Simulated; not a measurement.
Reactions of CH$_{7}$ClGeSi (`[CH3][GeH]([SiH3])[Cl]`).

Computed with an electronic-structure code on PBE0-D4/def2-TZVP structures; ΔE is electronic, products minus reactants. CCSD(T)/CBS adds triple-zeta CCSD(T) − MP2 to the extrapolated MP2 energy (def2 sets, frozen cores). This one scheme is used for every species, atoms too. DFT in def2-TZVPP. Open shells (•) are unrestricted, without spin–orbit coupling. Spin–orbit coupling would lower the free atoms: a little for C, Cl, Si; clearly for Ge. Elements past krypton have def2 core potentials. For Ge, I outer-core shells are correlated without core-valence functions, so the limit isn't a true one: a few kJ/mol of doubt a bond, and 10 to 20 or more in all where bonds break to atoms. Scalar relativity is left out up to krypton. Each species was taken in one conformer, which may not be the lowest.

| reaction | CCSD(T)/CBS(def2) (eV) |
| --- | --- |
| `[CH3][GeH]([SiH3])[Cl]` → `[CH3][GeH]` + `[SiH3]Cl` | 1.74 |
| `[CH3][GeH]([SiH3])[Cl]` → `[CH3][GeH][Cl]`• + `[SiH3]`• | 3.35 |
| `[CH3][GeH]([SiH3])[Cl]` + `CN[SiH]([SiH3])Cl` → `CN(C)[SiH]([SiH3])Cl` + `[SiH3][GeH2][Cl]` | ? |
| `[CH3][GeH]([SiH3])[Cl]` → `[CH2]` (triplet) + `[SiH3][GeH2][Cl]` | 4.93 |
| `[CH3][GeH]([SiH3])[Cl]` → `C[SiH3]` + `[Cl][GeH]` | 1.34 |
| `[CH3][GeH]([SiH3])[Cl]` + H₂S → `[CH3][GeH]([SiH3])[SH]` + HCl | ? |
| `[CH3][GeH]([SiH3])[Cl]` + H–F → `[CH3][GeH]([F])[Cl]` + SiH₄ | -0.52 |
| `[CH3][GeH]([SiH3])[Cl]` + HI → `[CH3][GeH]([Cl])[I]` + SiH₄ | ? |
| `[CH3][GeH]([SiH3])[Cl]` → C• + Cl• + Ge• + 7 H• + Si• | 35.88 |
| `[CH3][GeH]([SiH3])[Cl]` + `NC(N)=O` → `NC(=O)N[SiH3]` + `[CH3][GeH2][Cl]` | -0.38 |

Task: Fill in the missing values. (Best estimate.)

Result: the program gave: `[CH3][GeH]([SiH3])[Cl]` + `CN[SiH]([SiH3])Cl` → `CN(C)[SiH]([SiH3])Cl` + `[SiH3][GeH2][Cl]`: +0.68 eV; `[CH3][GeH]([SiH3])[Cl]` + H₂S → `[CH3][GeH]([SiH3])[SH]` + HCl: +0.30 eV; `[CH3][GeH]([SiH3])[Cl]` + HI → `[CH3][GeH]([Cl])[I]` + SiH₄: -0.78 eV.

Largest T1 diagnostic: 0.015, for `[SiH3]`•.

Wall times of runs on species here (2 to 16 atoms): PBE0-D4/def2-TZVPP single point (22 runs), 0.15 to 10 s each; PBE0-D4/def2-TZVP relaxation (22 runs), 0.6 s to 1.7 min each; PBE0-D4/def2-TZVP vibrational analysis (20 runs), 1.2 s to 9.1 min each; CCSD(T)/def2-TZVPP single point (22 runs), 0.25 s to 15 min each. They ran on 2 to 8 threads of various AMD EPYC, Arm Neoverse and Intel Xeon processors (where recorded). Some hosts were shared, so the times are rough. The program was a development build.
